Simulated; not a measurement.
Input (RI-MP2/def2-TZVPPD):
A basis named .json is the Basis Set Exchange file of that set.

Input:
```yaml
crystal:
  periodic: [false, false, false]
  atoms:
    - {symbol: Ta, position_ang: [0.05661744, 0.12723020, 0.10502001]}
    - {symbol: O, position_ang: [1.31724665, -0.78285220, -0.97746607]}
    - {symbol: O, position_ang: [-0.70968001, -1.14146538, 1.05166593]}
    - {symbol: O, position_ang: [-1.12420080, 0.76334200, -1.03250748]}
basis:
  gaussian:
    orbitals: def2-TZVPPD.json
    fitting: {mean_field: def2-universal-jkfit, correlation: def2-TZVPPD-RIFIT.json}
total_charge: -1
magnetization: {spin_polarized: false}
correlation: {method: mp2, electrons: outside_noble_gas}
```

Output:

```
Functional definition: HF
integrals: 0.14 GiB planned
458 factors; integrals over basis functions are off by at most 8.8e-1 eV
469 factors; integrals over basis functions are off by at most 4.9e0 eV
mean field: 0.45 GiB planned
mean field evaluation 1: about -7641.9418 eV, gradient 6.6e1 eV
mean field evaluation 2: about -7633.5604 eV, gradient 1.0e2 eV
mean field evaluation 4: about -7651.1631 eV, gradient 4.0e0 eV
mean field evaluation 8: about -7651.2129 eV, gradient 1.9e-3 eV
mean field -7651.21285277 eV, -281.1768861611 hartree, gradient 2.1e-6 eV, S^2 0.000000; 0 other end points of the search recorded, 0 dependent functions left out
7 core orbitals not correlated
reference -7651.21285277 eV, -281.1768861611 hartree; 12, 12 occupied and 160, 160 virtual orbitals, 469 factors
second order -26.09168512 eV of doubles, -0.00000000 eV of singles
Total energy: -7677.30453789 eV, -282.1357379037 hartree
```

This state (charge -1, singlet) is run at the relaxed geometry of the species with charge 0 and multiplicity 2.
